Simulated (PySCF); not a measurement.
C3H8GaN, singlet, at a GFN2-xTB geometry (such geometries of metal compounds can be far from the true shape), atoms displaced at random by about 0.03 Å a coordinate; B3LYP/STO-3G, gradient by finite differences (PySCF).

PySCF was given this input:
```python
from pyscf import gto, scf, dft

mol = gto.Mole()
mol.atom = '''
    Ga   -1.02521462    0.26116057    0.14298740
    H    -1.43255154   -0.90006286    1.02103973
    H    -1.59475822    0.18671425   -1.31618744
    C    -0.61457444    2.06509085    1.00061240
    H    -1.52709843    2.64858385    1.27495295
    H    -0.13010017    2.66194841    0.33560787
    H    -0.06950995    1.95193874    1.88115836
    C     2.81585879   -1.82998769   -0.96916191
    C     1.65766670   -1.14866321   -0.54921236
    N     0.70665367   -0.49607633   -0.29277208
    H     3.75241608   -1.40748828   -0.56648053
    H     2.87238957   -1.89347567   -2.02274705
    H     2.74702924   -2.87175175   -0.50828609
'''
mol.basis = 'sto-3g'
mol.verbose = 4
mol.build()

mf = dft.RKS(mol)
mf.xc = 'b3lyp'
mf.conv_tol = 1e-11
mf.kernel()
scan, done = mf.as_scanner(), []
scan.scf_summary = {}
def energy(d):
    c = mol.atom_coords()
    c[11, 2] += d
    e = scan(mol.set_geom_(c, unit='Bohr', inplace=False))
    done.append(scan.converged)
    return e
h = 0.01
fd = (energy(h) - energy(-h)) / (2 * h)
print('dE/dx =', fd)
```

Write the output that PySCF gives for this input, abridged.


```
PySCF version 2.14.0

[INPUT] verbose = 4
[INPUT] num. atoms = 13
[INPUT] num. electrons = 64
[INPUT] charge = 0
[INPUT] spin (= nelec alpha-beta = 2S) = 0
[INPUT] symmetry False subgroup None
[INPUT] Mole.unit = angstrom
[INPUT] Symbol           X                Y                Z      unit          X                Y                Z       unit  Magmom
[...]
nuclear repulsion = 313.298337816888
number of shells = 28
number of NR pGTOs = 138
number of NR cGTOs = 46
basis = sto-3g
ecp = {}

******** <class 'pyscf.dft.rks.RKS'> ********
method = RKS
initial guess = minao
damping factor = 0
level_shift factor = 0
DIIS = <class 'pyscf.scf.diis.CDIIS'>
diis_start_cycle = 1
diis_space = 8
diis_damp = 0
SCF conv_tol = 1e-11
SCF conv_tol_grad = None
SCF max_cycles = 50
direct_scf = True
direct_scf_tol = 1e-13
XC library pyscf.dft.libxc version 7.1.2
    S. Lehtola, C. Steigemann, M. J. T. Oliveira, and M. A. L. Marques,  SoftwareX 7, 1–5 (2018)
XC functionals = b3lyp
    P. J. Stephens, F. J. Devlin, C. F. Chabalowski, and M. J. Frisch,  J. Phys. Chem. 98, 11623 (1994)
radial grids:
    Treutler-Ahlrichs [JCP 102, 346 (1995); DOI:10.1063/1.469408] (M4) radial grids

becke partition: Becke, JCP 88, 2547 (1988); DOI:10.1063/1.454033
pruning grids: <function nwchem_prune>
grids dens level: 3
symmetrized grids: False
atomic radii adjust function: <function treutler_atomic_radii_adjust>
small_rho_cutoff = 0
Set gradient conv threshold to 3.16228e-06
Initial guess from minao.
tot grids = 155624
init E= -2072.17474473891
[...]
cycle= 1 E= -2073.50125712553  delta_E= -1.33  |g|= 1.02  |ddm|= 4.41
[...]
cycle= 2 E= -2008.79816168786  delta_E= 64.7  |g|= 7.09  |ddm|= 12.9
[...]
cycle= 3 E= -2073.11773262744  delta_E= -64.3  |g|= 1.68  |ddm|= 12.8
[...]
cycle= 4 E= -2073.90093513764  delta_E= -0.783  |g|= 0.393  |ddm|= 1.91
[...]
cycle= 5 E= -2073.95031698968  delta_E= -0.0494  |g|= 0.118  |ddm|= 0.546
[...]
cycle= 6 E= -2073.95331214378  delta_E= -0.003  |g|= 0.0692  |ddm|= 0.24
[...]
cycle= 7 E= -2073.95386725316  delta_E= -0.000555  |g|= 0.0576  |ddm|= 0.0569
[...]
cycle= 8 E= -2073.95410304545  delta_E= -0.000236  |g|= 0.0506  |ddm|= 0.0112
[...]
cycle= 9 E= -2073.95490801973  delta_E= -0.000805  |g|= 0.012  |ddm|= 0.0547
[...]
cycle= 10 E= -2073.95495664178  delta_E= -4.86e-05  |g|= 0.00217  |ddm|= 0.021
[...]
cycle= 11 E= -2073.95495824866  delta_E= -1.61e-06  |g|= 0.000641  |ddm|= 0.00277
[...]
[...]
converged SCF energy = -2073.95495839598
converged SCF energy = -2073.95450905389
[...]
  10 N      0.706653670000  -0.496076330000  -0.292772080000 AA    1.335381901219  -0.937448400579  -0.553259048119 Bohr
  11 H      3.752416080000  -1.407488280000  -0.566480530000 AA    7.091038696614  -2.659767372735  -1.070493056598 Bohr
  12 H      2.872389570000  -1.893475670000  -2.028038822109 AA    5.428029610357  -3.578150439827  -3.832437943772 Bohr
  13 H      2.747029240000  -2.871751750000  -0.508286090000 AA    5.191132919772  -5.426824305240  -0.960521503026 Bohr

******** <class 'pyscf.scf.hf.RKS_Scanner'> ********
method = RKS_Scanner
initial guess = minao
damping factor = 0
level_shift factor = 0
DIIS = <class 'pyscf.scf.diis.CDIIS'>
diis_start_cycle = 1
diis_space = 8
diis_damp = 0
SCF conv_tol = 1e-11
SCF conv_tol_grad = None
SCF max_cycles = 50
direct_scf = True
direct_scf_tol = 1e-13
XC library pyscf.dft.libxc version 7.1.2
    S. Lehtola, C. Steigemann, M. J. T. Oliveira, and M. A. L. Marques,  SoftwareX 7, 1–5 (2018)
XC functionals = b3lyp
    P. J. Stephens, F. J. Devlin, C. F. Chabalowski, and M. J. Frisch,  J. Phys. Chem. 98, 11623 (1994)
radial grids:
    Treutler-Ahlrichs [JCP 102, 346 (1995); DOI:10.1063/1.469408] (M4) radial grids

becke partition: Becke, JCP 88, 2547 (1988); DOI:10.1063/1.454033
pruning grids: <function nwchem_prune>
grids dens level: 3
symmetrized grids: False
atomic radii adjust function: <function treutler_atomic_radii_adjust>
small_rho_cutoff = 0
Set gradient conv threshold to 3.16228e-06
tot grids = 155624
init E= -2073.95278793216
[...]
cycle= 1 E= -2073.955347492  delta_E= -0.00256  |g|= 0.00456  |ddm|= 0.0108
[...]
cycle= 2 E= -2073.95518766084  delta_E= 0.00016  |g|= 0.0223  |ddm|= 0.0383
[...]
cycle= 3 E= -2073.95535353065  delta_E= -0.000166  |g|= 0.00271  |ddm|= 0.0343
[...]
cycle= 4 E= -2073.95535504392  delta_E= -1.51e-06  |g|= 0.0016  |ddm|= 0.00539
[...]
cycle= 5 E= -2073.95535583432  delta_E= -7.9e-07  |g|= 0.000194  |ddm|= 0.00214
[...]
cycle= 6 E= -2073.95535584501  delta_E= -1.07e-08  |g|= 2.13e-05  |ddm|= 0.000236
[...]
cycle= 7 E= -2073.95535584516  delta_E= -1.48e-10  |g|= 7.96e-06  |ddm|= 3.98e-05
[...]
cycle= 8 E= -2073.95535584518  delta_E= -1.82e-11  |g|= 2.93e-06  |ddm|= 1.41e-05
[...]
cycle= 9 E= -2073.95535584519  delta_E= -9.09e-12  |g|= 4.73e-07  |ddm|= 8.49e-06
[...]
Extra cycle  E= -2073.95535584518  delta_E= 2.27e-12  |g|= 2.19e-06  |ddm|= 4.13e-06
converged SCF energy = -2073.95535584518
dE/dx = 0.042339564947724284
```
